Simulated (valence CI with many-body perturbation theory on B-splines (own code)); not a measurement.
# Rn III: E2, E3, M1, M2 decay

Level of theory: relativistic CI+MBPT: six valence electrons over a frozen Dirac-Fock core [Xe] 4f14 5d10, a basis of 9 s, 9 p, 8 d, 6 f, 3 g, 1 h functions for each j, with the one-electron correlation potential Σ1, the two-electron term Σ2, the three-electron term Σ3, Breit, model QED; selected CI, second order for the rest, scaled by the run's own slope (own B-spline code, finite nucleus).

No measured levels were compared; by estimate levels hold to about 250 cm⁻¹ or 0.2 % of their energy and the worst to 1 %, as in measured heavy ions of charge 2 to 7. Among the levels kept, up to 1000 cm⁻¹ of a level comes from second order outside the variational space, and about a tenth of that is noise between levels of different J, which matters for small intervals.

Lines 1 to 16 of 16 in falling wavelength, among levels below 143107 cm⁻¹, chosen from the decays that carry over 1 % of a level's rate. Wavelengths and rates use the calculated energies, so an error of 200 cm⁻¹ moves a line at 2000 nm by 4 % and its rate by three times that or more. Electric multipoles are in the length gauge, E1 and E2 with the static RPA response of the core. Weak lines are less certain than strong ones. Lines between different terms over intervals too small for the method are left out, as are lines whose strength nearly cancels. Branching is blank where the lifetime is uncertain.

Levels are named by their leading jj configuration (3d3/2^4 stands for four electrons in 3d with j = 3/2), which in mixed levels can hold well under half, so a name can repeat and another be missing. Letters in brackets count levels of one name in rising energy.

```
λ vac (nm)                               Upper                           Lower  Type   A (s⁻¹)  Branch %
      5002      (6s^2 6p1/2^2 6p3/2 6d5/2) J=4  (6s^2 6p1/2^2 6p3/2 6d3/2) J=3    M1  1.14e-01      14.0
      2000      (6s^2 6p1/2^2 6p3/2 6d5/2) J=4     (6s^2 6p1/2^2 6p3/2 7s) J=2    E2  1.26e-02       1.5
     919.7          (6s^2 6p1/2^2 6p3/2^2) J=0      (6s^2 6p1/2^2 6p3/2^2) J=2    E2  3.47e-01     100.0
     534.1  (6s^2 6p1/2 6p3/2^2 6d5/2) J=4 [a]  (6s^2 6p1/2^2 6p3/2 6d5/2) J=3    M1  5.43e+01          
     480.8            (6s^2 6p1/2 6p3/2^3) J=1      (6s^2 6p1/2^2 6p3/2^2) J=0    M1  7.97e+01      12.7
     343.9  (6s^2 6p1/2 6p3/2^2 6d5/2) J=4 [a]  (6s^2 6p1/2^2 6p3/2 6d5/2) J=4    M1  3.95e+02          
     321.8  (6s^2 6p1/2 6p3/2^2 6d5/2) J=4 [a]  (6s^2 6p1/2^2 6p3/2 6d3/2) J=3    M1  2.11e+01          
     315.8            (6s^2 6p1/2 6p3/2^3) J=1      (6s^2 6p1/2^2 6p3/2^2) J=2    M1  5.32e+02      84.5
     315.8            (6s^2 6p1/2 6p3/2^3) J=1      (6s^2 6p1/2^2 6p3/2^2) J=2    E2  1.77e+01       2.8
     265.4            (6s^2 6p1/2 6p3/2^3) J=2      (6s^2 6p1/2^2 6p3/2^2) J=2    M1  3.84e+02      89.9
     265.4            (6s^2 6p1/2 6p3/2^3) J=2      (6s^2 6p1/2^2 6p3/2^2) J=2    E2  4.01e+01       9.4
     260.3                  (6s^2 6p3/2^4) J=0        (6s^2 6p1/2 6p3/2^3) J=2    E2  2.01e+02       7.9
     225.1                  (6s^2 6p3/2^4) J=0        (6s^2 6p1/2 6p3/2^3) J=1    M1  2.28e+03      89.8
     131.4                  (6s^2 6p3/2^4) J=0      (6s^2 6p1/2^2 6p3/2^2) J=2    E2  5.84e+01       2.3
     92.40      (6s^2 6p1/2^2 6p3/2 6d5/2) J=4      (6s^2 6p1/2^2 6p3/2^2) J=2    M2  6.61e-01      80.9
     92.40      (6s^2 6p1/2^2 6p3/2 6d5/2) J=4      (6s^2 6p1/2^2 6p3/2^2) J=2    E3  2.93e-02       3.6
```

The run behind this needed 29 min on one thread of Intel Xeon at 2.3 GHz. The host was shared with other jobs, which can slow a run.
